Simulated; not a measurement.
Problem. Species: At33+. Configuration: [Kr] 4d10 4f6. All-electron calculation, Dirac Kohn-Sham, relativistic LDA (MacDonald-Vosko exchange, VWN5 correlation), spin-unpolarised, spherical densities, finite nucleus; open shells fill j = l - 1/2 first; Fermi nuclear charge, rms radius 5.5391 fm. Program: a radial shooting solver on a logarithmic mesh with Libxc functionals. Some entries of the table are withheld. Estimate them.

orbital,occ.,eigenvalue (hartree),<r> (bohr)
1s1/2,2,-3533.334,0.01537
2s1/2,2,-676.3662,(1)
2p1/2,2,(2),0.05218
2p3/2,4,(3),0.06143
3s1/2,2,-197.6284,0.1655
3p1/2,2,-186.8912,0.1560
3p3/2,4,-165.4921,0.1725
3d3/2,4,-147.8861,0.1494
3d5/2,6,-143.3540,0.1543
4s1/2,2,-76.40762,0.3511
4p1/2,2,-71.65069,0.3487
4p3/2,4,-65.67348,0.3779
4d3/2,4,-57.94034,0.3708
4d5/2,6,-56.74618,0.3792
4f5/2,6,-46.92144,0.3564
4f7/2,0,-46.59442,0.3601

Solution. 
(1) 2s1/2 <r> (bohr): 0.06387
(2) 2p1/2 eigenvalue (hartree): -652.8415
(3) 2p3/2 eigenvalue (hartree): -558.6712

The calculation behind this took 0.08 s (wall time) on one thread (processor not recorded).
